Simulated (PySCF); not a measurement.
Finite-field polarisability of Mo+ (molybdenum, charge +1)

[Kr] 4d5, high-spin 6S determinant. Computed with PySCF 2.14 in aug-cc-pwCVDZ-PP with ECP28MDF, with scalar relativity through the core potential. Frozen: 4s2 4p6. Energy changes in a uniform field (μhartree):

```
axis  F (au)        HF       MP2      CCSD   CCSD(T)
   x  0.0034  -101.551  -104.740  -105.606  -106.357
   x  0.0068  -406.760  -419.592  -423.092  -426.120
```

**Question.** Derive α along x at CCSD(T) from the two fields.

**Answer.** With ΔE = −αF²/2 − γF⁴/24, α = −(16 ΔE(F) − ΔE(2F))/(6F²) = 18.39 bohr³.

**Question.** And the mean polarisability at each level?

**Answer.** HF 17.56, MP2 18.11, CCSD 18.26, CCSD(T) 18.39 bohr³.

A double-zeta set is small for polarisabilities.
